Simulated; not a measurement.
A set of 12 reactions (redistribution), with CCSD(T)/CBS values in kJ/mol:

```tsv
reaction	ΔE
`CCBC[SiH3]` + `[SiH3]C[AsH2]` → `[SiH3]CB[AsH2]` + `CCC[SiH3]`	-4.3
`[CH3][Al]([SiH3])[SH]` + `[F][GeH2][GaH2]` → `[SiH3][GeH2][GaH2]` + `[CH3][Al]([F])[SH]`	-163.5
`CCBC[SiH3]` + `C[SiH2]O[SiH2]F` → `F[SiH2]BC[SiH3]` + `CCO[SiH2]C`	236.3
`N=C[SiH](O)Br` + `F[CH2][GeH3]` → `N=C[SiH2]O` + `F[CH]([GeH3])Br`	148.6
`C[O][Ga]([OH])[O]C` + `[CH3][Ge]([OH])([F])[Cl]` → `C[O][Ga]([OH])[F]` + `C[O][Ge]([CH3])([OH])[Cl]`	-2.6
`CCBC[SiH3]` + `BS[SiH3]` → `CCBS[SiH3]` + `BC[SiH3]`	2.3
`F[SiH2][Si](F)(Cl)Cl` + `O[SiH2]C[SiH](O)O` → `F[SiH2][SiH](Cl)Cl` + `O[SiH](O)C[SiH](O)F`	-35.7
`CCBC[SiH3]` + `[SiH3]N[CH2][GeH3]` → `CCBN[SiH3]` + `[SiH3]C[CH2][GeH3]`	-150.0
`C[N]([SiH3])[ZnH]` + `OCC(F)[SiH3]` → `F[CH]([SiH3])[ZnH]` + `CN([SiH3])CO`	72.9
`F[C@H]1C[C@@H]1[ZnH]` + `[AlH2][SiH2][GeH3]` → `[AlH2][SiH2][ZnH]` + `F[C@H]1C[C@@H]1[GeH3]`	-16.4
`F[SiH2]C1[SiH2][SiH2]1` + `C[C](F)(F)[GeH3]` → `CC(F)(F)[SiH2]F` + `[GeH3][CH]1[SiH2][SiH2]1`	-21.1
`F[SiH](S)[GaH2]` + `BCB` → `S[SiH2][GaH2]` + `BCBF`	-16.0
```

Computed with an electronic-structure code on PBE0-D4/def2-TZVP structures; ΔE is electronic, products minus reactants. CBS: MP2 limit from def2 TZ/QZ plus the TZ coupled-cluster correction, frozen cores. DFT in def2-TZVPP. B3LYP here is the variant with VWN-RPA as its local correlation; programs differ in this. For As, Br, Ga, Ge outer-core shells are correlated without core-valence functions, which leaves a few kJ/mol of doubt a bond. Scalar relativity is left out up to krypton. Each species was taken in one conformer, which may not be the lowest. Close contacts that the SMILES don't draw, and that count in the energies: H···Si 1.63 Å in `F[SiH2]C1[SiH2][SiH2]1`.

Problem. Give the mean, mean absolute and largest difference (level minus CCSD(T)/CBS, kJ/mol) for: PBE-D4, r2SCAN-D4, PBE0-D4, B3LYP-D4, ωB97X-V, ωB97M-V, B2PLYP, PBE, MP2/def2-TZVPP, CCSD/def2-TZVPP, CCSD(T)/def2-TZVPP, HF/def2-QZVPP, HF/CBS(def2), CCSD/CBS(def2). (An estimate is asked.)

Solution. Computed: 
| level | mean | mean absolute | largest |
| --- | --- | --- | --- |
| PBE-D4 | -1.0 | 8.0 | -25.9 |
| r2SCAN-D4 | 0.2 | 2.7 | 6.8 |
| PBE0-D4 | -0.7 | 4.7 | -14.9 |
| B3LYP-D4 | 0.7 | 4.0 | 9.9 |
| ωB97X-V | -0.2 | 4.3 | 14.8 |
| ωB97M-V | 1.4 | 3.2 | 11.4 |
| B2PLYP | 0.5 | 2.0 | 7.0 |
| PBE | -1.2 | 8.2 | -26.8 |
| MP2/def2-TZVPP | 0.3 | 2.9 | 9.6 |
| CCSD/def2-TZVPP | 0.1 | 1.3 | 5.5 |
| CCSD(T)/def2-TZVPP | -0.3 | 2.1 | 5.6 |
| HF/def2-QZVPP | 2.1 | 6.3 | 16.6 |
| HF/CBS(def2) | 2.2 | 6.4 | 16.7 |
| CCSD/CBS(def2) | 0.4 | 1.0 | 3.0 |

The largest T1 diagnostic in the set is 0.015, for `[AlH2][SiH2][ZnH]` (customary mark 0.02).

CCSD(T)/CBS is a level of theory with its own doubt, and the functionals carry their triple-zeta basis error, so these figures describe this set and don't rank the functionals.

Wall-clock times of runs on species here (7 to 16 atoms): PBE-D4/def2-TZVPP single point (45 runs), 1.4 to 7 s each on 2 to 4 threads, plus one NVIDIA H100 GPU for 5 of the runs; B3LYP-D4/def2-TZVPP single point (45 runs), 2.5 to 11 s each on 2 to 4 threads, plus one NVIDIA H100 GPU for 5 of the runs; wB97X-V/def2-TZVPP single point (45 runs), 2.8 to 15 s each on 2 to 4 threads, plus one NVIDIA H100 GPU for 5 of the runs; CCSD(T)/def2-QZVPP single point, 14 s on one NVIDIA H100 GPU, with 2 threads; PBE0-D4/def2-TZVP relaxation (45 runs), 13 s to 4 min each on 2 to 4 threads, plus one NVIDIA H100 GPU for 7 of the runs; PBE0-D4/def2-TZVP vibrational analysis (32 runs), 56 s to 5.3 min each on 2 to 4 threads, plus one NVIDIA H100 GPU for 2 of the runs. They ran on various AMD EPYC, Arm Neoverse and Intel Xeon processors (where recorded). Some hosts and some GPUs were shared with other jobs. The program was a development build.
